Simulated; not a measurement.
System: C$_{3}$H$_{5}$FO$_{2}$, charge 0, multiplicity 1. SMILES: C[C@H](F)C(=O)O
Geometry from a B3LYP-D3(BJ)/def2-TZVP optimisation:
```xyz
11

C     -1.3902    -0.6484     1.0057
C     -0.6170     0.4273     0.2648
F     -1.2563     0.7190    -0.9326
C      0.8218    -0.0055     0.0310
O      1.6172    -0.0944     0.9295
O      1.0969    -0.3001    -1.2475
H     -1.4427    -1.5569     0.4048
H     -0.8979    -0.8733     1.9511
H     -2.4021    -0.2972     1.2039
H     -0.5772     1.3496     0.8488
H      2.0267    -0.5779    -1.2792
```

Task: Give the harmonic wavenumbers at B3LYP-D3(BJ)/def2-TZVP (finite differences of forces, unscaled).

Result: 36, 229, 242, 294, 393, 515, 582, 635, 757, 809, 917, 1053, 1115, 1145, 1189, 1338, 1355, 1390, 1410, 1488, 1500, 1811, 3052, 3065, 3125, 3134, 3718 cm⁻¹. Zero-point energy 51.9 kcal/mol.
